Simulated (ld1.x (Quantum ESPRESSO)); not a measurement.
## Pseudopotential generation for promethium (Pm): PAW, PBE, fully relativistic.

ld1.x (Quantum ESPRESSO) 7.5 was run on this input:

```
&input
   title='Pm', zed=61., rel=2, dft='PBE', iswitch=3,
   config='[Xe] 4f5 5d0 6s2 6p0', rel_dist='average',
   nld=7, rlderiv=3.95, eminld=-5.0, emaxld=5.0, deld=0.02
 /
 &inputp
   pseudotype=3, lpaw=.true., tm=.true., lloc=-1, rcloc=1.55,
   nlcc=.true., new_core_ps=.true., rcore=0.80,
   which_augfun='PSQ', rmatch_augfun_nc=.true.,
   file_pseudopw='Pm.UPF', file_wfcaegen='ae.wfc', file_wfcncgen='nc.wfc', file_beta='beta', file_chi='chi', file_wfcusgen='us.wfc'
 /
8
5S  1  0   2.00   0.00  1.85  2.05  0.0
6S  2  0   2.00   0.00  1.85  2.05  0.0
5P  2  1   6.00   0.00  2.55  2.70  0.0
6P  3  1   0.00   0.00  2.55  2.70  0.0
5D  3  2   0.00   0.00  2.70  3.65  0.0
5D  3  2   0.00   3.60  2.70  3.65  0.0
4F  4  3   5.00   0.00  1.10  1.30  0.0
4F  4  3   0.00   4.45  1.10  1.30  0.0
 &test
   configts(1)='4f5 5s2 5p6 5d0 6s2 6p0'
 /
```

Command:

```bash
ld1.x < Pm.in > Pm.out
```

The program printed (shortened: banner, matrices, multipoles, cross overlaps and the repeated all-electron block are left out):

```
Program LD1 v.7.5
     --------------------------- All-electron run ----------------------------

     Pm
     dirac relativistic calculation

     atomic number is 61.00
     dft =PBE   lsd =0 sic =0 latt =0  beta=0.20 tr2=1.0E-14
     Exchange-correlation= PBE
                           (   1   4   3   4   0   0   0)
     mesh =1259 r(mesh) = 100.89962 a.u. xmin = -7.00 dx = 0.01250
     1 Ry =  13.60569312 eV, c = 137.03599908

     n l j   nl                  e(Ry)          e(Ha)          e(eV)
     Spin orbit split results
     1 0 0.5 1S 1( 2.00)     -3306.0583     -1653.0291    -44981.2145
     2 0 0.5 2S 1( 2.00)      -537.2700      -268.6350     -7309.9301
     2 1 0.5 2P 1( 2.00)      -508.7459      -254.3729     -6921.8402
     2 1 1.5 2P 1( 4.00)      -467.5682      -233.7841     -6361.5900
     3 0 0.5 3S 1( 2.00)      -117.1603       -58.5802     -1594.0477
     3 1 0.5 3P 1( 2.00)      -104.9404       -52.4702     -1427.7864
     3 1 1.5 3P 1( 4.00)       -96.6600       -48.3300     -1315.1269
     4 0 0.5 4S 1( 2.00)       -23.2953       -11.6476      -316.9481
     4 1 0.5 4P 1( 2.00)       -18.6472        -9.3236      -253.7080
     4 1 1.5 4P 1( 4.00)       -16.8403        -8.4201      -229.1236
     3 2 1.5 3D 1( 4.00)       -75.4402       -37.7201     -1026.4162
     3 2 2.5 3D 1( 6.00)       -73.6459       -36.8230     -1002.0037
     5 0 0.5 5S 1( 2.00)        -3.0730        -1.5365       -41.8104
     5 1 0.5 5P 1( 2.00)        -1.8341        -0.9171       -24.9546
     5 1 1.5 5P 1( 4.00)        -1.5941        -0.7970       -21.6885
     4 2 1.5 4D 1( 4.00)        -9.2006        -4.6003      -125.1799
     4 2 2.5 4D 1( 6.00)        -8.8794        -4.4397      -120.8105
     4 3 2.5 4F 1( 2.14)        -0.1776        -0.0888        -2.4163
     4 3 3.5 4F 1( 2.86)        -0.1431        -0.0716        -1.9472
     5 2 1.5 5D 1( 0.00)        -0.1403        -0.0701        -1.9085
     5 2 2.5 5D 1( 0.00)        -0.1276        -0.0638        -1.7357
     6 0 0.5 6S 1( 2.00)        -0.2604        -0.1302        -3.5423
     6 1 0.5 6P 1( 0.00)        -0.0989        -0.0494        -1.3455
     6 1 1.5 6P 1( 0.00)        -0.0859        -0.0430        -1.1693
     Averaged results
     1 0     1S 1( 2.00)     -3306.0583     -1653.0291    -44981.2145
     2 0     2S 1( 2.00)      -537.2700      -268.6350     -7309.9301
     2 1     2P 1( 6.00)      -481.2941      -240.6471     -6548.3401
     3 0     3S 1( 2.00)      -117.1603       -58.5802     -1594.0477
     3 1     3P 1( 6.00)       -99.4202       -49.7101     -1352.6801
     4 0     4S 1( 2.00)       -23.2953       -11.6476      -316.9481
     4 1     4P 1( 6.00)       -17.4426        -8.7213      -237.3184
     3 2     3D 1(10.00)       -74.3636       -37.1818     -1011.7687
     5 0     5S 1( 2.00)        -3.0730        -1.5365       -41.8104
     5 1     5P 1( 6.00)        -1.6741        -0.8370       -22.7772
     4 2     4D 1(10.00)        -9.0079        -4.5039      -122.5583
     4 3     4F 1( 5.00)        -0.1579        -0.0789        -2.1482
     5 2     5D 1( 0.00)        -0.1327        -0.0663        -1.8048
     6 0     6S 1( 2.00)        -0.2604        -0.1302        -3.5423
     6 1     6P 1( 0.00)        -0.0903        -0.0451        -1.2280

     final scf error:  8.5E-15 reached in  31 iterations

     Etot =  -20054.260813 Ry,  -10027.130407 Ha, -272852.118431 eV

     Ekin =   21687.668308 Ry,   10843.834154 Ha,  295075.759555 eV
     Encl =  -49069.927786 Ry,  -24534.963893 Ha, -667630.379023 eV
     Eh   =    7787.350447 Ry,    3893.675224 Ha,  105952.300428 eV
     Exc  =    -459.351783 Ry,    -229.675891 Ha,   -6249.799390 eV

     normalization and overlap integrals

     s(1S/1S) =  1.000000  <r> =   0.0232  <r2> =    0.0007  r(max) =   0.0148
     s(2S/2S) =  1.000000  <r> =   0.0984  <r2> =    0.0115  r(max) =   0.0843
     s(2P/2P) =  1.000000  <r> =   0.0824  <r2> =    0.0084  r(max) =   0.0640
     s(2P/2P) =  1.000000  <r> =   0.0890  <r2> =    0.0096  r(max) =   0.0690
     s(3S/3S) =  1.000000  <r> =   0.2601  <r2> =    0.0774  r(max) =   0.2379
     s(3P/3P) =  1.000000  <r> =   0.2498  <r2> =    0.0725  r(max) =   0.2263
     s(3P/3P) =  1.000000  <r> =   0.2624  <r2> =    0.0798  r(max) =   0.2379
     s(4S/4S) =  1.000000  <r> =   0.5928  <r2> =    0.3968  r(max) =   0.5497
     s(4P/4P) =  1.000000  <r> =   0.6081  <r2> =    0.4208  r(max) =   0.5566
     s(4P/4P) =  1.000000  <r> =   0.6366  <r2> =    0.4611  r(max) =   0.5852
     s(3D/3D) =  1.000000  <r> =   0.2339  <r2> =    0.0645  r(max) =   0.1900
     s(3D/3D) =  1.000000  <r> =   0.2378  <r2> =    0.0665  r(max) =   0.1924
     s(5S/5S) =  1.000000  <r> =   1.4413  <r2> =    2.3381  r(max) =   1.2861
     s(5P/5P) =  1.000000  <r> =   1.6296  <r2> =    3.0200  r(max) =   1.4214
     s(5P/5P) =  1.000000  <r> =   1.7245  <r2> =    3.3859  r(max) =   1.4943
     s(4D/4D) =  1.000000  <r> =   0.6824  <r2> =    0.5407  r(max) =   0.6000
     s(4D/4D) =  1.000000  <r> =   0.6926  <r2> =    0.5569  r(max) =   0.6075
     s(4F/4F) =  1.000000  <r> =   1.0565  <r2> =    1.5839  r(max) =   0.6307
     s(4F/4F) =  1.000000  <r> =   1.0804  <r2> =    1.6798  r(max) =   0.6387
     s(5D/5D) =  1.000000  <r> =   3.2600  <r2> =   13.3220  r(max) =   2.1741
     s(5D/5D) =  1.000000  <r> =   3.3816  <r2> =   14.3655  r(max) =   2.2292
     s(6S/6S) =  1.000000  <r> =   4.3780  <r2> =   21.7747  r(max) =   3.7215
     s(6P/6P) =  1.000000  <r> =   5.8706  <r2> =   39.6418  r(max) =   4.8386
     s(6P/6P) =  1.000000  <r> =   6.2045  <r2> =   44.2684  r(max) =   5.0867

     ------------------------ End of All-electron run ------------------------

     --------------------- Generating PAW atomic setup --------------------

      Generating local potential from pseudized AE potential:
      Matching radius rcloc =   1.5500

      Local pseudo, rcloc= 1.551 Estimated cut-off energy=    10.33 Ry

      Computing core charge for nlcc:

       r > 0.81 : true rho core
      Core charge pseudized with two Bessel functions
      Integrated core pseudo-charge :  27.09

     Fully relativistic calculation: |psi|^2

     Wfc 5S LC norm =  0.99977019 SC norm =  0.00022980 missing  0.00000000
     Speed at rcutus      0.501 a.u.,  v/c =  0.003653,  (v/c)^2 = -0.00001334

     Wfc 6S LC norm =  0.99997622 SC norm =  0.00002252 missing  0.00000127
     Speed at rcutus      0.238 a.u.,  v/c =  0.001734,  (v/c)^2 =  0.00000301

     Wfc 5P LC norm =  0.99982038 SC norm =  0.00017961 missing  0.00000001
     Speed at rcutus      0.290 a.u.,  v/c =  0.002115,  (v/c)^2 = -0.00000447

     Wfc 5P LC norm =  0.99983878 SC norm =  0.00016119 missing  0.00000004
     Speed at rcutus      0.269 a.u.,  v/c =  0.001965,  (v/c)^2 = -0.00000386

     Wfc 6P LC norm =  0.99998748 SC norm =  0.00001236 missing  0.00000015
     Speed at rcutus      0.211 a.u.,  v/c =  0.001537,  (v/c)^2 =  0.00000236

     Wfc 6P LC norm =  0.99998868 SC norm =  0.00000946 missing  0.00000185
     Speed at rcutus      0.164 a.u.,  v/c =  0.001194,  (v/c)^2 =  0.00000143

     Wfc 5D LC norm =  0.99995049 SC norm =  0.00004949 missing  0.00000002
     Speed at rcutus      0.298 a.u.,  v/c =  0.002173,  (v/c)^2 =  0.00000472

     Wfc 5D LC norm =  0.99995388 SC norm =  0.00004420 missing  0.00000192
     Speed at rcutus      0.305 a.u.,  v/c =  0.002228,  (v/c)^2 =  0.00000496

     Wfc 4F LC norm =  0.99959640 SC norm =  0.00040360 missing  0.00000000
     Speed at rcutus      1.637 a.u.,  v/c =  0.011949,  (v/c)^2 =  0.00014278

     Wfc 4F LC norm =  0.99960551 SC norm =  0.00039439 missing  0.00000009
     Speed at rcutus      1.650 a.u.,  v/c =  0.012038,  (v/c)^2 =  0.00014492
      Wfc-us  5S rcutus= 2.042  Estimated cut-off energy=    12.78 Ry
      Wfc-us  6S rcutus= 2.042  Estimated cut-off energy=    24.42 Ry
      Wfc-us  5P rcutus= 2.689  Estimated cut-off energy=    11.91 Ry
      Wfc-us  5P rcutus= 2.689  Estimated cut-off energy=    11.77 Ry
      Wfc-us  6P rcutus= 2.689  Estimated cut-off energy=    22.13 Ry
      Wfc-us  6P rcutus= 2.689  Estimated cut-off energy=    21.64 Ry
      Wfc-us  5D rcutus= 3.630  Estimated cut-off energy=     8.71 Ry
      Wfc-us  5D rcutus= 3.630  Estimated cut-off energy=     8.68 Ry
      Wfc-us  5D rcutus= 3.630  Estimated cut-off energy=    12.67 Ry
      Wfc-us  5D rcutus= 3.630  Estimated cut-off energy=    12.52 Ry
      Wfc-us  4F rcutus= 1.302  Estimated cut-off energy=    92.77 Ry
      Wfc-us  4F rcutus= 1.302  Estimated cut-off energy=    92.70 Ry
      Wfc-us  4F rcutus= 1.302  Estimated cut-off energy=   161.29 Ry
      Wfc-us  4F rcutus= 1.302  Estimated cut-off energy=   161.02 Ry

     Required augmentation: PSQ   radius:    3.650000
      Problem with multipole  1  0: 13  3 l3=  3     -0.0000171
      Problem with multipole  1  0: 14  3 l3=  3     -0.0000106
      Problem with multipole  2  0: 13  3 l3=  3     -0.0000139

     Q pseudized with Bessel functions
     Expected ecutrho=     503.9402 due to l1=  2   l2=  3

     Estimated PAW energy = -570.998723 Ryd

     ------------------- End of pseudopotential generation -------------------

     Computing logarithmic derivative in   3.93691
     Computing logarithmic derivative in   3.93691
     Computing the partial wave expansion
     R is outside the sphere for l=    0 j= 0.50
     R is outside the sphere for l=    0 j= 0.50
     R is outside the sphere for l=    1 j= 0.50
     R is outside the sphere for l=    1 j= 0.50
     R is outside the sphere for l=    1 j= 1.50
     R is outside the sphere for l=    1 j= 1.50
     R is outside the sphere for l=    2 j= 1.50
     R is outside the sphere for l=    2 j= 1.50
     R is outside the sphere for l=    2 j= 2.50
     R is outside the sphere for l=    2 j= 2.50
     R is outside the sphere for l=    3 j= 2.50
     R is outside the sphere for l=    3 j= 2.50
     R is outside the sphere for l=    3 j= 3.50
     R is outside the sphere for l=    3 j= 3.50

     ---------------------- Testing the pseudopotential ----------------------

     Pm
     dirac relativistic calculation

     atomic number is 61.00   valence charge is 15.00
     dft = SLA  PW   PBX  PBC   lsd =0 sic =0 latt =0  beta=0.20 tr2=1.0E-14
     mesh =1259 r(mesh) = 100.89962 xmin = -7.00 dx = 0.01250

     n l  j  nl             e AE (Ry)       e PS (Ry)    De AE-PS (Ry)
     4 3 2.5 4F   1( 2.14)       -0.17759       -0.17758       -0.00001
     4 3 3.5 4F   1( 2.86)       -0.14312       -0.14312        0.00001
     1 0 0.5 5S   1( 2.00)       -3.07301       -3.07301        0.00000
     2 1 0.5 5P   1( 2.00)       -1.83413       -1.83413        0.00000
     2 1 1.5 5P   1( 4.00)       -1.59408       -1.59408        0.00000
     3 2 1.5 5D   1( 0.00)       -0.14027       -0.14028        0.00000
     3 2 2.5 5D   1( 0.00)       -0.12757       -0.12757        0.00000
     2 0 0.5 6S   1( 2.00)       -0.26035       -0.26035       -0.00000
     3 1 0.5 6P   1( 0.00)       -0.09889       -0.09889       -0.00000
     3 1 1.5 6P   1( 0.00)       -0.08594       -0.08594        0.00000

     eps = 9.3E-15  iter =  6

     Etot =  -20054.260813 Ry,  -10027.130407 Ha, -272852.118431 eV
     Etotps =  -570.998707 Ry,    -285.499354 Ha,   -7768.833186 eV

     Ekin =     268.492472 Ry,     134.246236 Ha,    3653.026181 eV
     Encl =    -503.638307 Ry,    -251.819154 Ha,   -6852.348251 eV
     Ehrt =     123.498909 Ry,      61.749455 Ha,    1680.288261 eV
     Ecxc =    -459.351782 Ry,    -229.675891 Ha,   -6249.799377 eV
     (Ecc =     -95.411332 Ry,     -47.705666 Ha,   -1298.137305 eV)

     ---------------------- End of pseudopotential test ----------------------
```

Generation and configuration tests took about 4.6 s on one core of a shared server CPU.
